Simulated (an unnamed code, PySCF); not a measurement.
C₂H₅O₂, SMILES CC(O)=[OH+], charge +1. Atoms are numbered in the order given.

```xyz
9

C     -1.4065     0.1522     0.0851
C      0.0571    -0.0203    -0.0145
O      0.5527    -0.4045    -1.1250
O      0.8840     0.2204     0.9386
H     -1.6402     1.2013    -0.1795
H     -1.9124    -0.4988    -0.6404
H     -1.7671    -0.0391     1.1060
H      1.5330    -0.4649    -1.1249
H      0.4744     0.5106     1.7768
```
Charge +1, spin multiplicity 1.

The structure is a stationary point at B3LYP-D3(BJ)/def2-SVP. The isomer is the one that the SMILES or the coordinates give; other isomers of the formula were not compared. Other conformers were not sampled.

Two levels are set side by side: PBE-D3(BJ)/def2-SVP (unnamed code) and B3LYP-D3(BJ)/def2-SVP (unnamed code). Each level has its own optimised geometry; the coordinates shown are those of the second. Frequencies come from the Hessian of PySCF at each geometry. Differences are taken from unrounded values.

```csv
quantity,B3LYP-D3(BJ),PBE-D3(BJ),PBE-D3(BJ) minus B3LYP-D3(BJ)
mean bond length (Å),1.163,1.170,0.007
bond C1–C2 (Å),1.477,1.476,-0.001
bond C2–O3 (Å),1.275,1.285,0.010
bond C2–O4 (Å),1.285,1.295,0.010
bond C1–H5 (Å),1.107,1.115,0.008
bond C1–H6 (Å),1.098,1.106,0.008
bond C1–H7 (Å),1.099,1.107,0.008
bond O3–H8 (Å),0.982,0.991,0.009
bond O4–H9 (Å),0.977,0.985,0.008
highest harmonic wavenumber (cm⁻¹),3708,3604,-104
mean harmonic wavenumber (cm⁻¹),1547,1505,-42
zero-point energy (kcal/mol),46.44,45.19,-1.25
```

GGA bonds tend to be longer and softer than those of functionals with exact exchange. Differences between two approximate levels are no errors against the true value.
